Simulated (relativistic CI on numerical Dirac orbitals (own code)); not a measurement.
Electric-dipole lines of Lr XIX

These numbers are calculated, not measured: Dirac-Coulomb-Breit CI, KLI orbitals optimised for each configuration, model QED, unscaled Slater integrals (own radial code, finite nucleus).

Configuration list (outside the closed core [Xe] 4f14 5d10): 5f⁵6s², 5f⁴6s²6p, 5f⁷, 5f⁶6s, 5f⁵6s6p, 5f⁴6s²5g, 5f³6s²6p7s, 5f³6s²7s², 5f²6s²6p7s², 5f³6s6p7s², 5f²6s²5g7s². Double excitations out of closed p, d and f shells are left out; levels of such configurations are missing from the list, as are those of other unlisted configurations, and high levels can miss mixing partners.

```csv
λ vac (Å),Lower,Upper,A (s⁻¹),E lower (cm⁻¹),E upper (cm⁻¹)
485.13,5f⁵6s² ⁶H°5/2 [1],5f⁶6s ⁸F3/2 [365],1.04e+06,0.0,206130.4
491.15,5f⁵6s² ⁶F°1/2 [5],5f⁶6s ⁸F1/2 [396],1.39e+07,27273.5,230877.2
492.90,5f⁴6s²6p ⁶K°9/2 [6],5f⁶6s ⁸F11/2 [398],2.63e+06,28129.0,231011.7
495.44,5f⁵6s² ⁶H°9/2 [7],5f⁶6s ⁸F11/2 [398],4.02e+06,29172.7,231011.7
521.65,5f⁵6s² ⁶H°5/2 [3],5f⁶6s ⁸F5/2 [377],1.05e+07,22913.2,214612.5
525.33,5f⁵6s² ⁶F°3/2 [4],5f⁶6s ⁸F5/2 [377],7.47e+05,24254.7,214612.5
537.52,5f⁵6s² ⁶F°7/2 [8],5f⁶6s ⁸F7/2 [385],9.60e+06,35345.6,221386.8
543.84,5f⁵6s² ⁶F°9/2 [12],5f⁶6s ⁸F9/2 [393],4.54e+06,43046.6,226923.6
545.80,5f⁵6s² ⁶H°5/2 [3],5f⁶6s ⁸F3/2 [365],4.82e+06,22913.2,206130.4
547.79,5f⁵6s² ⁶H°11/2 [15],5f⁶6s ⁸F11/2 [398],1.17e+06,48460.1,231011.7
549.83,5f⁵6s² ⁶F°3/2 [4],5f⁶6s ⁸F3/2 [365],1.36e+07,24254.7,206130.4
557.83,5f⁵6s² ⁶F°7/2 [8],5f⁶6s ⁸F5/2 [377],6.08e+06,35345.6,214612.5
559.11,5f⁵6s² ⁶F°1/2 [5],5f⁶6s ⁸F3/2 [365],3.27e+06,27273.5,206130.4
559.23,5f⁴6s²6p ⁶K°11/2 [17],5f⁶6s ⁸F11/2 [398],6.91e+05,52194.7,231011.7
559.47,5f⁵6s² ⁴I°9/2 [18],5f⁶6s ⁸F11/2 [398],1.76e+06,52269.6,231011.7
560.34,5f⁵6s² ⁶H°11/2 [15],5f⁶6s ⁸F9/2 [393],6.77e+05,48460.1,226923.6
560.73,5f⁵6s² ⁶F°9/2 [12],5f⁶6s ⁸F7/2 [385],3.79e+06,43046.6,221386.8
567.52,5f⁵6s² ⁶F°5/2 [13],5f⁶6s ⁸F7/2 [385],1.98e+06,45180.9,221386.8
572.31,5f⁴6s²6p ⁶K°11/2 [17],5f⁶6s ⁸F9/2 [393],7.35e+05,52194.7,226923.6
572.51,5f⁵6s² ⁶F°5/2 [13],5f⁵6s6p ⁸I5/2 [382],1.56e+06,45180.9,219849.0
581.40,5f⁵6s² ²P°1/2 [26],5f⁶6s ⁸F1/2 [396],8.44e+06,58877.7,230877.2
582.70,5f⁵6s² ⁶F°3/2 [4],5f⁶6s ⁶D1/2 [354],7.08e+06,24254.7,195870.6
590.21,5f⁵6s² ⁶F°5/2 [13],5f⁶6s ⁸F5/2 [377],3.81e+06,45180.9,214612.5
591.31,5f⁵6s² ⁴I°9/2 [18],5f⁶6s ⁸F7/2 [385],5.15e+05,52269.6,221386.8
593.13,5f⁵6s² ⁶F°1/2 [5],5f⁶6s ⁶D1/2 [354],2.63e+07,27273.5,195870.6
599.23,5f⁵6s² ⁴G°7/2 [27],5f⁶6s ⁸F9/2 [393],6.86e+05,60043.1,226923.6
621.31,5f⁵6s² ⁶F°5/2 [13],5f⁶6s ⁸F3/2 [365],2.44e+06,45180.9,206130.4
623.33,5f⁵6s² ⁶P°3/2 [21],5f⁶6s ⁸F5/2 [377],9.22e+05,54185.0,214612.5
651.53,5f⁵6s² ⁴F°3/2 [19],5f⁶6s ⁸F3/2 [365],4.80e+06,52646.6,206130.4
698.21,5f⁵6s² ⁴F°3/2 [19],5f⁶6s ⁶D1/2 [354],1.65e+06,52646.6,195870.6
```

Terms are leading LS components. Brackets give the number of a level in order of energy, since labels repeat. The list gives strong lines, with weight on those to low levels, without lines whose two gauges differ by over a factor of 2.5, among the lowest 400 of 6777 levels, so that lines to higher ones, which can be the strongest, are missing. Levels whose partners in the same complex of configurations lie outside the list can be far off, and so can their lines. Rates are taken at the computed energies, electric ones in the length gauge.

At this charge transitions that keep the count of f electrons are usually good to a few per cent. Terms inside the open d or f shell come out 10 to 20 % too wide with unscaled integrals. Levels that differ in their count of f electrons can be misplaced by several ten thousand cm⁻¹, since the correlation energy of f electrons is missing or only estimated; rates across such gaps can be off by orders of magnitude.

LS names give the leading component of a level, which can be under half, so a name can repeat, a term be missing and a line seem to break the LS rules.

Timing: the run behind this took 6.4 s (wall time) on one thread of Intel Xeon 6975P-C (Granite Rapids). The host was shared, so the time is rough.
